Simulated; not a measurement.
Input (CAM-B3LYP/def2-TZVPD):

Input:
```yaml
crystal:
  periodic: [false, false, false]
  atoms:
    - {symbol: Hf, position_ang: [-0.00000000, -0.00000000, -0.21219238]}
    - {symbol: F, position_ang: [0.00000000, 0.00000000, 1.69753905]}
basis:
  gaussian:
    orbitals: def2-TZVPD
hamiltonian:
  xc: {name: CAM-B3LYP}
magnetization: {spin_polarized: true, initial_magnetization: 3}
output: {forces: true}
```

End of the output:

```
integrals: 0.02 GiB planned
602 factors; their error is unknown
integrals: 0.05 GiB planned
159 factors; integrals over basis functions are off by at most 9.4e-5 eV
mean field: 0.29 GiB planned
mean field evaluation 1: about -4018.4273 eV, gradient 2.7e1 eV
mean field evaluation 2: about -4013.8688 eV, gradient 5.0e1 eV
mean field evaluation 4: about -4020.8841 eV, gradient 1.0e0 eV
mean field evaluation 8: about -4020.8948 eV, gradient 2.1e-2 eV
mean field evaluation 16: about -4020.9053 eV, gradient 3.2e-4 eV
mean field evaluation 32: about -4020.9873 eV, gradient 6.1e-2 eV
mean field -4020.98719267 eV, -147.7685538078 hartree, gradient 1.0e-5 eV, S^2 3.751445; 7 other end points of the search recorded, 0 dependent functions left out
the calculation of the forces begins
reference -4020.98728522 eV, -147.7685572089 hartree; 12, 9 occupied and 71, 74 virtual orbitals, 602 factors
Total energy: -4020.98728522 eV, -147.7685572089 hartree
Atom 0 at    -0.000000    -0.000000    -0.212192 Å, force     0.000001     0.000002    -0.047725 eV/Å
Atom 1 at     0.000000     0.000000     1.697539 Å, force    -0.000001    -0.000002     0.047725 eV/Å
Dipole moment:     0.000002     0.000002    -0.595635 e Å
```

The spin state, a quartet, was set by rule; other spins were not relaxed. The ground state of HfF is a doublet, so this energy, these forces and this dipole belong to an excited state.
